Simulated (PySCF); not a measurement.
All of these have the formula C5H9NSi. Computed, not measured: TDDFT wB97X-D/def2-SVPD, vertical, gas phase, core orbitals frozen in the response in PySCF. Geometries: PBE0-D3(BJ)/def2-SVP; one conformer of each isolated species. Triplets are in the Tamm–Dancoff approximation. 'Strongest' means the level of largest summed f among the lowest 10 singlets; it needn't be the same kind of state in each.

Question: Rank by computed energy of the strongest computed level, lowest first.
A. `C#C[C@H]1CN[SiH2]C1`
B. `C#C[Si@H](N)CC=C`
C. `Cc1ccn([SiH3])c1`
D. `N[SiH2][C@H]1C[C@H]1C#C`

Answer: B (6.72 eV), C (7.19 eV), A (7.73 eV), D (7.94 eV).

| SMILES | strongest (eV) | f (S1) | HOMO (eV) | first f ≥ 0.01 (nm) | T1 (eV) | S1 mainly |
| --- | --- | --- | --- | --- | --- | --- |
| C#C[Si@H](N)CC=C | 6.72 | 0.006 | -8.90 | 198 | 4.32 | H-2→L (49%) |
| Cc1ccn([SiH3])c1 | 7.19 | 0.001 | -7.91 | 201 | 4.24 | H→L (93%) |
| C#C[C@H]1CN[SiH2]C1 | 7.73 | 0.006 | -8.66 | 162 | 5.44 | H→L (69%) |
| C#C[C@@H]1C[C@@H]1[SiH2]N | 7.94 | 0.000 | -9.16 | 189 | 5.28 | H→L+1 (38%) |

H and L stand for HOMO and LUMO.

- `C#C[Si@H](N)CC=C`: Löwdin shares by element: HOMO carbon 58% or more, nitrogen 11% (atoms not listed hold the other 30%); LUMO carbon 52% or more, silicon 14% (atoms not listed hold the other 34%).
- `Cc1ccn([SiH3])c1`: Löwdin shares by element: HOMO carbon 80% or more (atoms not listed hold the other 20%); LUMO silicon 41%, hydrogen 31% or more (atoms not listed hold the other 28%).
- `C#C[C@H]1CN[SiH2]C1`: Löwdin shares by element: HOMO nitrogen 55%, carbon 12% or more, silicon 10%, hydrogen 6% or more (atoms not listed hold the other 17%); LUMO (one of a set within 0.03 eV) silicon 32%, hydrogen 23% or more, carbon 9% or more (atoms not listed hold the other 36%).
- `C#C[C@@H]1C[C@@H]1[SiH2]N`: Löwdin shares by element: HOMO carbon 53% or more, nitrogen 18% (atoms not listed hold the other 30%); LUMO silicon 24%, carbon 12% or more, nitrogen 10%, hydrogen 9% or more (atoms not listed hold the other 46%).

Cost: 4 timed runs behind this (TDDFT wB97X-D/def2-SVPD; inputs of 16 atoms) took 2.5 to 7.8 min of wall time each, on one thread of Arm Neoverse N1 or Arm Neoverse V1. The hosts were shared with other jobs.
